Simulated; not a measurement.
Values are calculated unless marked as measured or tabulated.
Exchange energies: the exact (Fock) value of the Kohn-Sham orbitals and density-functional approximations, in hartree. Species: Po+ [Hg] 6p3; Xe [Xe]; Se+ [Ar] 3d10 4s2 4p3; Sb [Kr] 4d10 5s2 5p3; Be [He] 2s2. Level of theory: non-relativistic Kohn-Sham, PBE, spin-polarised, spherical densities, point nucleus (a radial shooting solver on a logarithmic mesh with Libxc functionals). Every spin shell is full or empty, so the densities are truly spherical. Functionals are evaluated on that one density, not self-consistently.

functional       Po+        Xe       Se+        Sb        Be
exact       -372.978  -179.029  -85.2109  -163.751  -2.65953
LDA          -359.01   -170.57   -80.444   -155.85   -2.3099
PBE          -371.61   -178.24   -84.925   -163.04   -2.6336
PBEsol       -366.31   -175.04   -83.082   -160.05   -2.5167
revPBE       -371.91   -178.47   -85.093   -163.26   -2.6679
PW86         -371.36   -178.59   -85.339   -163.41   -2.6792
AM05         -359.71   -171.11   -80.849   -156.38   -2.3853
APBE         -373.76   -179.52   -85.655   -164.24   -2.6759
TPSS         -371.25   -178.43   -85.206   -163.26   -2.6728
revTPSS      -369.54   -177.34   -84.598   -162.23   -2.6678
MS2          -370.40   -177.92   -84.916   -162.77   -2.6758
Tao-Mo       -369.78   -177.53   -84.722   -162.41   -2.6768

Run times: 5 timed runs behind this took 0.13 to 0.44 s of wall time each (median 0.32 s), on one thread (processor not recorded).
